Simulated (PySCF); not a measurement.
Here is a job for PySCF.
```python
from pyscf import gto, scf, mp

mol = gto.M(
    atom='''
S    -3.14116872   -0.26264692   -0.09295716
C    -1.38195401   -0.09892678   -0.04553054
C    -0.75085903    1.10020482   -0.34640723
C     0.62724100    1.18826431   -0.29805128
C     1.38309751    0.07775779    0.05149196
S     3.14783621    0.13921546    0.12771684
C     0.75043301   -1.12379036    0.35295925
C    -0.62427860   -1.21163333    0.30472219
H    -3.39163766    0.99403030   -0.45651050
H    -1.33037006    1.97029991   -0.61960607
H     1.10908733    2.12617929   -0.53400830
H     3.26128319    1.41914662   -0.22306711
H     1.34218743   -1.98436192    0.62415105
H    -1.11930943   -2.14164960    0.53777994
''',
    basis='6-31g',
    charge=2,
    verbose=4,
)

mf = scf.RHF(mol)
mf.kernel()

pt = mp.MP2(mf)
pt.kernel()
print('E(MP2) = %.10f' % pt.e_tot)
```

### Question
What does this run give for the number of basis functions, SCF-reference HOMO energy, nuclear repulsion energy, SCF-reference Mulliken (on the basis functions themselves) charges in atom order?

### Answer

The number of basis functions is 92. The SCF-reference HOMO energy is -19.26 eV and the nuclear repulsion energy comes out as 458.2665 Eh. The SCF-reference Mulliken (on the basis functions themselves) charges in atom order is S1 0.73, C2 -0.33, C3 -0.12, C4 -0.12, C5 -0.33, S6 0.73, C7 -0.12, C8 -0.12, H9 0.15, H10 0.34, H11 0.34, H12 0.15, H13 0.36, H14 0.36.
